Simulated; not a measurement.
Values are calculated unless marked as measured or tabulated.
Correlation energies from several functionals, in hartree. Species: Bh [Rn] 5f14 6d5 7s2; Sb4+ [Kr] 4d10 5s1. Level of theory: non-relativistic Kohn-Sham, r2SCAN, spin-polarised, spherical densities, point nucleus; meta-GGA in the generalised Kohn-Sham scheme (a radial shooting solver on a logarithmic mesh with Libxc functionals). Every spin shell is full or empty, so the densities are truly spherical. Functionals are evaluated on that one density, not self-consistently.

functional       Bh     Sb4+
PW92        -11.541  -4.6719
VWN5        -11.586  -4.6927
Wigner      -5.7074  -2.5225
PBE         -6.9797  -2.5935
PBEsol      -7.7621  -2.9299
LYP         -5.9048  -2.4518
P86         -7.8103  -2.9341
PW91        -7.4608  -2.8068
AM05        -10.945  -4.3583
TPSS        -6.9725  -2.5940
revTPSS     -7.0226  -2.6209
Tao-Mo      -6.8546  -2.5078

Run times: of two timed runs behind this, the shorter took 0.29 s of wall time and the longer 0.58 s, on one thread (processor not recorded).
